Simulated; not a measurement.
(Et2In-mu-NHMe)2 (C₁₀H₂₈In₂N₂). Total charge 0; triplet. Geometry PBE-D4/def2-SVP, that of the neutral singlet; atoms count from 1.

Cartesian coordinates in Å:
```
In 0.830 -0.178 -1.588
C 2.952 0.411 -1.601
C 3.444 0.896 -0.235
C -0.655 -0.887 -3.047
C -0.866 0.023 -4.261
N 0.585 -1.506 0.243
C -0.094 -2.793 0.050
In -0.501 0.064 1.477
C 0.940 0.749 3.000
C 1.840 -0.362 3.551
C -2.619 -0.533 1.467
C -3.592 0.514 2.019
N -0.230 1.406 -0.339
C -1.434 2.015 -0.915
H 3.087 1.197 -2.374
H 3.540 -0.465 -1.948
H 4.521 1.176 -0.244
H 2.890 1.792 0.119
H 3.328 0.124 0.556
H -0.349 -1.906 -3.365
H -1.602 -1.015 -2.479
H -1.638 -0.374 -4.958
H -1.199 1.041 -3.967
H 0.064 0.150 -4.854
H 1.510 -1.677 0.661
H -0.252 -3.348 1.003
H -1.097 -2.629 -0.394
H 0.454 -3.475 -0.640
H 1.548 1.547 2.523
H 0.372 1.237 3.819
H 2.441 -0.851 2.754
H 2.568 0.017 4.303
H 1.257 -1.166 4.049
H -2.700 -1.485 2.034
H -2.863 -0.783 0.412
H -4.650 0.169 1.983
H -3.375 0.768 3.078
H -3.549 1.465 1.448
H 0.440 2.151 -0.101
H -1.230 2.582 -1.852
H -1.947 2.714 -0.215
H -2.170 1.226 -1.174
```

In the def2 sets In takes a core potential; there is no spin–orbit coupling. Single mean-field runs in def2-TZVP are fitted with def2-universal-jkfit. At PBE0-D4/def2-TZVP a singlet of charge 0 lies 4.85 eV below the triplet at the same geometry.

Q: Estimate the Mulliken populations of the heavy atoms from the PBE0/def2-TZVP orbitals of the program.

A: 
| atom | charge (e) | spin (α − β) |
| --- | --- | --- |
| In1 | 0.46 | 0.43 |
| C2 | -0.42 | 0.12 |
| C3 | -0.32 | -0.05 |
| C4 | -0.44 | 0.02 |
| C5 | -0.36 | -0.01 |
| N6 | -0.65 | 0.09 |
| C7 | -0.29 | 0.01 |
| In8 | 0.43 | 0.47 |
| C9 | -0.41 | 0.09 |
| C10 | -0.38 | 0.01 |
| C11 | -0.44 | 0.03 |
| C12 | -0.36 | -0.01 |
| N13 | -0.24 | 0.44 |
| C14 | -0.25 | -0.08 |
Mulliken values and Mayer orders depend strongly on the basis.

Q: Where does the spin sit?

A: Summed by element: In 0.90, C 0.13, N 0.53, H 0.44, of 2 unpaired in all. Largest on single atoms: In8 0.47, N13 0.44, In1 0.43.

Q: And the Mayer bond orders between bonded heavy atoms (over 0.3)?

A: In1–C2 0.78 (2.20 Å); In1–C4 0.78 (2.20 Å); In1–N6 0.47 (2.27 Å); In1–In8 0.40 (3.35 Å); C2–C3 1.01 (1.53 Å); C4–C5 1.01 (1.53 Å); N6–C7 0.99 (1.47 Å); N6–In8 0.46 (2.27 Å); In8–C9 0.75 (2.21 Å); In8–C11 0.74 (2.20 Å); C9–C10 0.99 (1.53 Å); C11–C12 1.02 (1.53 Å); N13–C14 1.04 (1.47 Å).
